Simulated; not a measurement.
The gradient vanishes at this geometry of MnF2.

```xyz
3

Mn    -0.0007    -0.0001     0.0001
F     -0.2085     1.3390    -1.1703
F      0.2093    -1.3390     1.1702
```
Charge 0, spin multiplicity 6.

Question: Is this stationary point a minimum or a saddle point for PBE/def2-TZVP, unrestricted? Give the evidence from the Hessian.

Answer: Minimum. Harmonic wavenumbers (cm⁻¹): 115, 115, 578, 720. At this point <S²> = 8.76. The multiplicity was held at 6; other spin states were not compared, and one may lie lower.
